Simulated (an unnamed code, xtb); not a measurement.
One start relaxed at several levels (xtb for GFN2-xTB, else the unnamed code in def2-TZVP; correlated levels with the program's default frozen cores; the unnamed code runs restricted): C2H5NSi (intended: SMILES C[SiH2]C#N), positions of C3 and N4 exchanged.

```xyz
9

C     -0.2549    -0.8617     0.8679
Si     0.5734     0.1540    -0.4613
C     -1.2251     2.3768    -1.2755
N     -0.5250     1.5118    -0.9587
H     -0.4679    -0.2184     1.7463
H      0.4169    -1.6907     1.1709
H     -1.2047    -1.2799     0.4761
H      0.8552    -0.6996    -1.6248
H      1.8322     0.7076     0.0592
```
Charge 0, spin multiplicity 1.

Bonds lost and formed are counted against the intended structure: the start already has N bonded to Si, and every level keeps this isocyanide, [C-]#[N+][SiH2]C. MP2 started from a stationary point reached with PBE0/def2-TZVP. Bonds are judged by distance (1.2 times the sum of covalent radii, 1.32 for bridging hydrogen, 1.5 where pieces are held stiffly; atoms across a flat four-ring of two O, N, S or halogen bridges, and doubly bridged s-block atoms, are not joined).

| level | first stationary point | lowering from it (kcal/mol) | final structure | point group | C–N bonds (Å) | C–Si bonds (Å) | N–Si bonds (Å) | lowest mode (cm⁻¹) | rough cost (core-s, shared machine) |
|---|---|---|---|---|---|---|---|---|---|
| GFN2-xTB | minimum | 0.0 | lost Si–C; formed Si–N (bonds: 3 C–H, 1 C–N, 1 C–Si, 2 H–Si, 1 N–Si) | Cs | 1.170 | 1.892 | 1.741 | 115 | - |
| PBE | minimum | 0.0 | lost Si–C; formed Si–N (bonds: 3 C–H, 1 C–N, 1 C–Si, 2 H–Si, 1 N–Si) | Cs | 1.183 | 1.866 | 1.759 | 128 | 60 |
| PBE0 | minimum | 0.0 | lost Si–C; formed Si–N (bonds: 3 C–H, 1 C–N, 1 C–Si, 2 H–Si, 1 N–Si) | Cs | 1.171 | 1.855 | 1.747 | 132 | 60 |
| MP2 | minimum | 0.0 | lost Si–C; formed Si–N (bonds: 3 C–H, 1 C–N, 1 C–Si, 2 H–Si, 1 N–Si) | Cs | 1.183 | 1.855 | 1.759 | ___ | 200 (from a pre-relaxed start) |

Task: Estimate the withheld MP2 entry.

Result: 
- MP2, lowest mode (cm⁻¹): 129

GFN2-xTB: Another start of this set ends 11.9 kcal/mol lower at this level (N#CC[SiH3]; Cs).
PBE: Another start of this set ends 5.87 kcal/mol lower at this level (the intended structure, SMILES C[SiH2]C#N; Cs).
PBE0: Another start of this set ends 3.90 kcal/mol lower at this level (the intended structure, SMILES C[SiH2]C#N; Cs).
MP2: Another start of this set ends 6.81 kcal/mol lower at this level (the intended structure, SMILES C[SiH2]C#N; Cs).
